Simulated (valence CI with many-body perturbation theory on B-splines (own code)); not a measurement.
Values are calculated unless marked as measured or tabulated.
**Energy levels of Mt⁷⁷⁺**

Method: relativistic CI+MBPT: four valence electrons over a frozen Dirac-Fock core [Ar] 3d10, radial functions for each j: 11 s, 11 p, 9 d, 7 f, 5 g, 2 h, 1 i, with the one-electron correlation potential Σ1, the two-electron term Σ2, the three-electron term Σ3, Breit, model QED; selected CI, second order for the rest (own B-spline code, finite nucleus).

The last digits are not significant, and no measured levels were compared; by estimate large intervals hold to a few tenths of a per cent, small ones and those within an open d or f shell to about a per cent.

Levels 1 to 45 of 75, with energies above the lowest level, (4s^2 4p1/2^2) J=0. "Leading %" is the weight of the configuration and term that name the level; weights of strongly mixed levels are sums over their largest components and can fall short. In the jj column 3d3/2^4 stands for four electrons in 3d with j = 3/2.

```tsv
No.	Configuration	Term	J	E (eV)	Leading %	g	Second component	Leading jj
1	4s2 4p2	3P	0	0.0	67		33 % 4s2 4p2 1S	4s^2 4p1/2^2 (100 %)
2	4s2 4p2	3P	1	804.9	100	1.489		4s^2 4p1/2 4p3/2 (100 %)
3	4s2 4p2	1D	2	811.6	66	1.154	34 % 4s2 4p2 3P	4s^2 4p1/2 4p3/2 (100 %)
4	4s 4p3	3P°	2	1006.6	49	1.498	24 % 4s 4p3 5S°	4s 4p1/2^2 4p3/2 (99 %)
5	4s 4p3	1P°	1	1030.3	30	1.119	28 % 4s 4p3 3D°	4s 4p1/2^2 4p3/2 (94 %)
6	4s2 4p 4d	3F°	2	1087.8	75	0.750	20 % 4s2 4p 4d 1D°	4s^2 4p1/2 4d3/2 (100 %)
7	4s2 4p 4d	3D°	1	1121.9	48	0.840	30 % 4s2 4p 4d 1P°	4s^2 4p1/2 4d3/2 (94 %)
8	4s2 4p 4d	3P°	2	1254.4	48	1.279	35 % 4s2 4p 4d 3D°	4s^2 4p1/2 4d5/2 (99 %)
9	4s2 4p 4d	3F°	3	1256.8	47	1.099	31 % 4s2 4p 4d 1F°	4s^2 4p1/2 4d5/2 (100 %)
10	4s 4p2 4d	3D	1	1291.7	48	0.471	34 % 4s 4p2 4d 5F	4s 4p1/2^2 4d3/2 (100 %)
11	4s 4p2 4d	3D	2	1299.1	30	1.102	15 % 4s 4p2 4d 3F	4s 4p1/2^2 4d3/2 (99 %)
12	4s 4p2 4d	3D	3	1453.9	38	1.326	16 % 4s 4p2 4d 5D	4s 4p1/2^2 4d5/2 (98 %)
13	4s 4p2 4d	3D	2	1467.8	26	1.039	24 % 4s 4p2 4d 3F	4s 4p1/2^2 4d5/2 (99 %)
14	4s2 4p 4f	3G	3	1551.8	73	0.812	19 % 4s2 4p 4f 1F	4s^2 4p1/2 4f5/2 (100 %)
15	4s2 4p 4f	3F	2	1563.2	45	0.880	32 % 4s2 4p 4f 1D	4s^2 4p1/2 4f5/2 (98 %)
16	4s2 4p 4f	3D	3	1606.9	53	1.193	30 % 4s2 4p 4f 3F	4s^2 4p1/2 4f7/2 (99 %)
17	4s2 4p 4f	3G	4	1607.7	42	1.072	32 % 4s2 4p 4f 1G	4s^2 4p1/2 4f7/2 (100 %)
18	4s2 4p2	3P	2	1623.2	65	1.313	34 % 4s2 4p2 1D	4s^2 4p3/2^2 (98 %)
19	4s2 4p2	1S	0	1638.2	67		32 % 4s2 4p2 3P	4s^2 4p3/2^2 (99 %)
20	4s 4p2 4f	3F°	2	1756.4	46	0.648	31 % 4s 4p2 4f 5G°	4s 4p1/2^2 4f5/2 (99 %)
21	4s 4p2 4f	3F°	3	1759.3	29	1.050	14 % 4s 4p2 4f 3G°	4s 4p1/2^2 4f5/2 (98 %)
22	4s 4p3	3D°	2	1801.9	49	1.548	48 % 4s 4p3 5S°	4s 4p1/2 4p3/2^2 (98 %)
23	4s 4p2 4f	3F°	4	1808.1	40	1.244	17 % 4s 4p2 4f 5D°	4s 4p1/2^2 4f7/2 (100 %)
24	4s 4p2 4f	3F°	3	1814.9	24	1.023	22 % 4s 4p2 4f 3G°	4s 4p1/2^2 4f7/2 (96 %)
25	4s 4p3	3D°	3	1818.9	95	1.304		4s 4p1/2 4p3/2^2 (95 %)
26	4s 4p3	3P°	0	1826.9	95		5 % 4s2 4p 4d 3P°	4s 4p1/2 4p3/2^2 (95 %)
27	4s 4p3	3P°	1	1841.8	37	1.302	23 % 4s 4p3 3S°	4s 4p1/2 4p3/2^2 (95 %)
28	4s 4p3	1D°	2	1842.9	71	1.082	14 % 4s 4p3 3D°	4s 4p1/2 4p3/2^2 (92 %)
29	4s 4p3	3S°	1	1845.7	31	1.327	29 % 4s 4p3 3P°	4s 4p1/2 4p3/2^2 (99 %)
30	4s2 4p 4d	3D°	2	1921.5	49	1.049	20 % 4s2 4p 4d 1D°	4s^2 4p3/2 4d3/2 (91 %)
31	4s2 4p 4d	3F°	3	1923.5	51	1.065	38 % 4s2 4p 4d 1F°	4s^2 4p3/2 4d3/2 (98 %)
32	4s2 4p 4d	3P°	0	1924.9	95		5 % 4s 4p3 3P°	4s^2 4p3/2 4d3/2 (95 %)
33	4s2 4p 4d	3P°	1	1925.0	53	1.081	37 % 4s2 4p 4d 3D°	4s^2 4p3/2 4d3/2 (95 %)
34	4p4	3P	2	2042.8	58	1.302	28 % 4p4 1D	4p1/2^2 4p3/2^2 (86 %)
35	4s2 4p 4d	3F°	4	2052.4	99	1.237		4s^2 4p3/2 4d5/2 (99 %)
36	4p4	1S	0	2057.3	54		28 % 4p4 3P	4p1/2^2 4p3/2^2 (83 %)
37	4s2 4p 4d	1D°	2	2062.7	44	1.212	43 % 4s2 4p 4d 3P°	4s^2 4p3/2 4d5/2 (99 %)
38	4s 4p2 4d	5D	1	2080.2	48	1.097	24 % 4s 4p2 4d 5F	4s 4p1/2 4p3/2 4d3/2 (100 %)
39	4s 4p2 4d	5D	0	2080.8	76		12 % 4s 4p2 4d 3P	4s 4p1/2 4p3/2 4d3/2 (91 %)
40	4s2 4p 4d	3D°	3	2081.1	67	1.214	31 % 4s2 4p 4d 1F°	4s^2 4p3/2 4d5/2 (98 %)
41	4s 4p2 4d	5F	2	2081.3	42	1.062	16 % 4s 4p2 4d 3F	4s 4p1/2 4p3/2 4d3/2 (94 %)
42	4s 4p2 4d	5F	3	2086.2	40	1.109	35 % 4s 4p2 4d 3F	4s 4p1/2 4p3/2 4d3/2 (99 %)
43	4s2 4p 4d	1P°	1	2087.5	61	1.072	27 % 4s2 4p 4d 3P°	4s^2 4p3/2 4d5/2 (99 %)
44	4s 4p2 4d	3G	4	2101.2	33	1.135	21 % 4s 4p2 4d 1G	4s 4p1/2 4p3/2 4d3/2 (98 %)
45	4s 4p2 4d	3F	2	2113.3	61	0.926	11 % 4s 4p2 4d 3P	4s 4p1/2 4p3/2 4d3/2 (96 %)
```

The ionisation energy to 4s2 4p 2P°_1/2 of the next ion comes out as 7037.7 eV (NIST: 7030 ± 120 eV (theoretical)). All 75 levels together are meant to be complete up to 2354.7 eV.

The run behind this took 3.5 min on one thread of Arm Neoverse V1. The host was shared with other jobs, which can slow a run.
